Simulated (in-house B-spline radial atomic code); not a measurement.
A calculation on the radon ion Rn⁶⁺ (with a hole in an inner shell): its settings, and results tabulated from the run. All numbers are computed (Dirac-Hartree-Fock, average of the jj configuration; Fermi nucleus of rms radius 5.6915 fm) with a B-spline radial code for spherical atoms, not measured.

In the input, a minus or plus after the letter marks the j = l - 1/2 or j = l + 1/2 subshell.

Command:
```bash
python run_scf.py task.json out
```
Settings (nuclear radius in fm, mass in u):
```
Z                86
configuration    1s2 2s2 2p6 3s2 3p6 3d10 4s2 4p6 4d10 4f-5 4f+8 5s2 5p6 5d10 6s2 6p1
hamiltonian      dirac
method           hf
spin_polarised   False
nucleus          fermi
rms_radius       5.6915
atomic_mass      222.01758
speed_of_light   137.035999084
```

Output (hartree, bohr):
```
 radial grid: 68 intervals, B-splines of order 8, outer radius 28.6567 bohr

 iter        energy (Eh)    residual
    1      -23574.731580    1.27e+00
    2      -23583.735422    3.18e-01
    3      -23585.407622    9.76e-02
    4      -23585.514913    3.28e-02
    5      -23585.528650    8.71e-03
    6      -23585.529687    2.57e-03
    7      -23585.529793    3.93e-04
    8      -23585.529795    3.72e-05
    9      -23585.529795    1.64e-06
   10      -23585.529795    1.48e-07

 total energy                    -23585.52979
 kinetic                           27930.8975
 electron-nucleus                 -59819.4280
 electron-electron                  8303.0007

 first-order corrections (not in the total)
   Gaunt                            32.8787
   retardation                      -3.4833
   frequency dependence             -0.7169
   self-energy                      25.4804
   Uehling                          -5.7580
   Wichmann-Kroll                    0.2824
   recoil                            0.0342

 orbital      occ     eigenvalue          <r>       <r^2>       <1/r>       r_max    small
 1s1/2      2.000     -3644.7064    0.0150432 0.000315312      109.17    0.009128  1.09e-01
 2s1/2      2.000      -672.4532    0.0625018  0.00469458     27.2392     0.05363  2.54e-02
 2p1/2      2.000      -645.9693    0.0510998  0.00328706     27.1484     0.03896  2.54e-02
 2p3/2      4.000      -544.7567    0.0604878  0.00445824     21.0706      0.0471  2.21e-02
 3s1/2      2.000      -170.5541     0.162308    0.030298      9.9806      0.1509  8.63e-03
 3p1/2      2.000      -158.5907     0.153225   0.0274683      9.8772      0.1404  8.57e-03
 3p3/2      4.000      -135.4586     0.170173   0.0336666     8.28638      0.1566  7.59e-03
 3d3/2      4.000      -116.2391     0.147565    0.025559     8.17001      0.1213  7.45e-03
 3d5/2      6.000      -111.4951     0.152724   0.0272541     7.82504      0.1258  7.19e-03
 4s1/2      2.000       -44.8557     0.355247    0.142477     4.25634      0.3374  3.03e-03
 4p1/2      2.000       -39.5124     0.355323    0.143657     4.14465      0.3345  2.93e-03
 4p3/2      4.000       -33.6196     0.388492    0.171446     3.61956      0.3659  2.59e-03
 4d3/2      4.000       -24.9438     0.389076    0.174498     3.42614      0.3557  2.38e-03
 4d5/2      6.000       -23.9334     0.399385    0.183647     3.31078      0.3652  2.29e-03
 4f5/2      5.000       -12.6773     0.397879    0.186494     3.00712      0.3174  1.93e-03
 4f7/2      8.000       -12.4443     0.403023     0.19117     2.96401      0.3216  1.90e-03
 5s1/2      2.000       -11.4826     0.764983    0.653596     1.81986      0.7173  8.75e-04
 5p1/2      2.000        -9.4374     0.805037    0.727304     1.70733      0.7447  7.91e-04
 5p3/2      4.000        -8.1554     0.879253    0.866961     1.52187      0.8121  6.83e-04
 5d3/2      4.000        -5.0664      1.00579     1.14712     1.30429      0.8963  5.23e-04
 5d5/2      6.000        -4.8861      1.03437     1.21255     1.26118       0.921  4.96e-04
 6s1/2      2.000        -3.4329      1.66527     3.07892    0.789326       1.557  2.23e-04
 6p1/2      0.333        -2.9126      1.82597     3.70426    0.713258         1.7  1.87e-04
 6p3/2      0.667        -2.6731      1.97523     4.32566    0.649367       1.848  1.62e-04
```

Cost of the run: 1.4 s on 1 thread of Arm Neoverse V2 (shared host).

For the Dirac Hamiltonian the kinetic term is c α·p + (β - 1)c².
